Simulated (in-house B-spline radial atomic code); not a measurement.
Checks on a self-consistent run for Bk II (Bk+), [Rn] (5f5/2)6 (5f7/2)3 7s1. Level of theory: Dirac-Hartree-Fock, average of the jj configuration, Fermi nucleus of rms radius 5.81532 fm; calculated with a B-spline radial code for spherical atoms.

```json
{"orbital": "1s1/2", "q": "2", "ε (Eh)": "-4871.49610", "<1/r>": "135.015", "<r²>": "0.000224826", "small-component weight": "0.1442"}
{"orbital": "2s1/2", "q": "2", "ε (Eh)": "-936.07038", "<1/r>": "34.5682", "<r²>": "0.00327961", "small-component weight": "0.034375"}
{"orbital": "2p1/2", "q": "2", "ε (Eh)": "-903.41186", "<1/r>": "34.5198", "<r²>": "0.00223575", "small-component weight": "0.034545"}
{"orbital": "2p3/2", "q": "4", "ε (Eh)": "-719.60882", "<1/r>": "24.2247", "<r²>": "0.00339168", "small-component weight": "0.028552"}
{"orbital": "3s1/2", "q": "2", "ε (Eh)": "-243.70903", "<1/r>": "12.5067", "<r²>": "0.0212326", "small-component weight": "0.011907"}
{"orbital": "3p1/2", "q": "2", "ε (Eh)": "-228.82641", "<1/r>": "12.408", "<r²>": "0.0189959", "small-component weight": "0.011865"}
{"orbital": "3p3/2", "q": "4", "ε (Eh)": "-185.47097", "<1/r>": "9.68815", "<r²>": "0.0250181", "small-component weight": "0.010118"}
{"orbital": "3d3/2", "q": "4", "ε (Eh)": "-162.34678", "<1/r>": "9.57037", "<r²>": "0.0186996", "small-component weight": "0.0099715"}
{"orbital": "3d5/2", "q": "6", "ε (Eh)": "-153.86287", "<1/r>": "9.05273", "<r²>": "0.020284", "small-component weight": "0.009547"}
{"orbital": "4s1/2", "q": "2", "ε (Eh)": "-65.87675", "<1/r>": "5.3534", "<r²>": "0.0973323", "small-component weight": "0.004386"}
{"orbital": "4p1/2", "q": "2", "ε (Eh)": "-59.00895", "<1/r>": "5.24376", "<r²>": "0.0965208", "small-component weight": "0.0042878"}
{"orbital": "4p3/2", "q": "4", "ε (Eh)": "-47.26520", "<1/r>": "4.33845", "<r²>": "0.121898", "small-component weight": "0.0036591"}
{"orbital": "4d3/2", "q": "4", "ε (Eh)": "-36.39971", "<1/r>": "4.15653", "<r²>": "0.119792", "small-component weight": "0.0034319"}
{"orbital": "4d5/2", "q": "6", "ε (Eh)": "-34.26004", "<1/r>": "3.97455", "<r²>": "0.12768", "small-component weight": "0.0032738"}
{"orbital": "4f5/2", "q": "6", "ε (Eh)": "-19.95063", "<1/r>": "3.71738", "<r²>": "0.117742", "small-component weight": "0.0029134"}
{"orbital": "4f7/2", "q": "8", "ε (Eh)": "-19.33752", "<1/r>": "3.64536", "<r²>": "0.12179", "small-component weight": "0.0028424"}
{"orbital": "5s1/2", "q": "2", "ε (Eh)": "-15.67819", "<1/r>": "2.38204", "<r²>": "0.410576", "small-component weight": "0.0014375"}
{"orbital": "5p1/2", "q": "2", "ε (Eh)": "-12.85979", "<1/r>": "2.2679", "<r²>": "0.442661", "small-component weight": "0.001337"}
{"orbital": "5p3/2", "q": "4", "ε (Eh)": "-9.87460", "<1/r>": "1.93768", "<r²>": "0.55545", "small-component weight": "0.0011174"}
{"orbital": "5d3/2", "q": "4", "ε (Eh)": "-5.71657", "<1/r>": "1.7082", "<r²>": "0.693659", "small-component weight": "0.000901"}
{"orbital": "5d5/2", "q": "6", "ε (Eh)": "-5.09974", "<1/r>": "1.64388", "<r²>": "0.736764", "small-component weight": "0.00085385"}
{"orbital": "5f5/2", "q": "6", "ε (Eh)": "-0.65490", "<1/r>": "1.12583", "<r²>": "1.72239", "small-component weight": "0.00043192"}
{"orbital": "5f7/2", "q": "3", "ε (Eh)": "-0.54490", "<1/r>": "1.07944", "<r²>": "1.94105", "small-component weight": "0.00040218"}
{"orbital": "6s1/2", "q": "2", "ε (Eh)": "-2.62506", "<1/r>": "0.986654", "<r²>": "2.06108", "small-component weight": "0.00033993"}
{"orbital": "6p1/2", "q": "2", "ε (Eh)": "-1.73533", "<1/r>": "0.887572", "<r²>": "2.52523", "small-component weight": "0.00028278"}
{"orbital": "6p3/2", "q": "4", "ε (Eh)": "-1.20203", "<1/r>": "0.7274", "<r²>": "3.53911", "small-component weight": "0.00019599"}
{"orbital": "7s1/2", "q": "1", "ε (Eh)": "-0.41039", "<1/r>": "0.321541", "<r²>": "16.6014", "small-component weight": "3.6631e-05"}
```

Electron-electron repulsion V_ee = 11389.6424 hartree.

Question: What total energy follows from the eigenvalues?

Answer: The eigenvalues count the repulsion twice, so E = Σqε - V_ee = -20793.849 - 11389.642 = -32183.491 hartree; the run printed -32183.491.

Question: Does the Dirac virial theorem hold?

Answer: For a point nucleus E = -2c²Σq·w, with w the small-component weight. Here Σq·w = 0.8558 and c = 137.0360, so the ratio E/(-2c²Σq·w) is 1.001289; the finite nucleus accounts for the departure from 1.

Question: What diamagnetic shielding (Lamb formula) and susceptibility (Langevin formula) do the radii give?

Answer: σ = (α²/3)Σq<1/r> = 867.493/(3·137.036²) = 15398 ppm, and χ = -0.79199×10⁻⁶·Σq<r²> = -56.56×10⁻⁶ cm³/mol with Σq<r²> = 71.415 bohr². Both are non-relativistic formulas without the paramagnetism of open shells; for so heavy an element the full relativistic shielding is larger by tens of per cent and can be twice as large.

Timing: the calculation behind this took 1.7 s of wall time on one thread (processor not recorded).
